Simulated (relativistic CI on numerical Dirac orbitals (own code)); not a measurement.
# Cm XX: sensitivity of the levels to the model

Base calculation: Dirac-Coulomb-Breit CI, orbitals from a KLI potential per configuration, a model potential for QED, unscaled Slater integrals.

CI space (outside the closed core [Kr] 4d10 4f14): 5s²5p⁶5d⁹, 5s²5p⁶5d⁸5f, 5s²5p⁵5d¹⁰, 5s²5p⁶5d⁸6s, 5s²5p⁶5d⁸5g, 5s5p⁶5d¹⁰, 5s²5p⁶5d⁸6p, 5s²5p⁵5d⁹5f, 5s²5p⁶5d⁷5f6s, 5s²5p⁶5d⁷6s6p, 5s²5p⁶5d⁸6d, 5s²5p⁵5d⁹5g, 5s5p⁶5d⁹5f, 5s²5p⁵5d⁹6s, 5s²5p⁶5d⁷6s², 5s²5p⁶5d⁶5f6s², 5s²5p⁶5d⁶5g6s², 5s²5p⁶5d⁶6s²6p. Double excitations out of closed p, d and f shells are left out; levels of such configurations are missing from the list, as are those of other unlisted configurations, and high levels can miss mixing partners.

Variants: (1) P86 correlation estimate; (2) Breit term removed; (3) one mean potential for all configurations. Shifts of the energy above 5s²5p⁶5d⁹ ²D5/2, in cm⁻¹, for the lowest level and the first level of each name with at least 55 % of one term (blank where a level changes its place among those of its configuration and J or its character, or is not in the variant):

```csv
Level,Base,Δ(1),Δ(2),Δ(3)
5s²5p⁶5d⁹ ²D5/2,0,0,0,0
5s²5p⁶5d⁹ ²D3/2,101821,-2,+1722,-65
5s²5p⁶5d⁸6s ⁴F9/2,886276,+8201,-1083,-1039
5s²5p⁶5d⁸6s ²F7/2,899552,+8200,-1091,-946
5s²5p⁵5d¹⁰ ²P°3/2,976925,+1305,+3216,-1158
5s²5p⁶5d⁸6s ⁴F7/2,987460,+8201,+617,-731
5s²5p⁶5d⁸6s ⁴F5/2,988841,+8201,+619,-743
5s²5p⁶5d⁸6s ⁴P3/2,1005312,+8202,+566,-811
5s²5p⁶5d⁸6s ²P3/2,1016673,+8203,+570,-730
5s²5p⁶5d⁸6s ²G9/2,1018559,+8202,+689,-807
5s²5p⁶5d⁸6s ²G7/2,1021152,+8202,+681,-781
5s²5p⁶5d⁸6s ²P1/2,1022550,+8203,+505,-727
5s²5p⁶5d⁸5f ⁴I°15/2,1034637,+2255,+2403,-1290
5s²5p⁶5d⁸5f ⁴H°13/2,1043926,+2254,+2339,-1288
5s²5p⁶5d⁸5f ⁴F°3/2,1100950,+2252,+3099,-1231
5s²5p⁶5d⁸5f ⁴I°11/2,1123230,+2254,+3386,-1248
```

At this charge energies of transitions that change n are usually good to better than 1 %, and those within a shell (Δn = 0) to a few per cent.

Ionisation energy from the two ground configurations alone: base 488.18 eV; P86 correlation estimate 490.117 eV; Breit term removed 488.35 eV. The NIST ASD value (theoretical) is 489 eV.

LS names give the leading component of a level, which can be under half, so a name can repeat, a term be missing and a line seem to break the LS rules.

Time and hardware: 4 timed runs behind this took 0.76 to 1.6 s of wall time each, on one thread of Intel Xeon 6975P-C (Granite Rapids). The hosts were shared with other jobs.
